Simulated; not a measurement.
All-electron atom: Fl in [Rn] 5f14 6d10 7s2 7p2 (a chosen configuration; the ground configuration is not known). Method: Dirac Kohn-Sham, PBE, spin-unpolarised, spherical densities, point nucleus; open shells fill j = l - 1/2 first; computed with a radial shooting solver on a logarithmic mesh with Libxc functionals.

X-ray form factor f0, the Fourier transform of the density (f0(0) = 114):

sin(theta)/lambda (1/angstrom)  f0 (electrons)
0.05                                   112.515
0.1                                    108.606
0.15                                   103.385
0.2                                     97.767
0.25                                    92.273
0.3                                     87.129
0.4                                     78.053
0.5                                     70.400
0.6                                     63.874
0.8                                     53.437
1                                       45.697
1.25                                    38.704
1.5                                     33.556
2                                       25.779

Cost: the calculation behind this needed 0.24 s on one thread (processor not recorded).
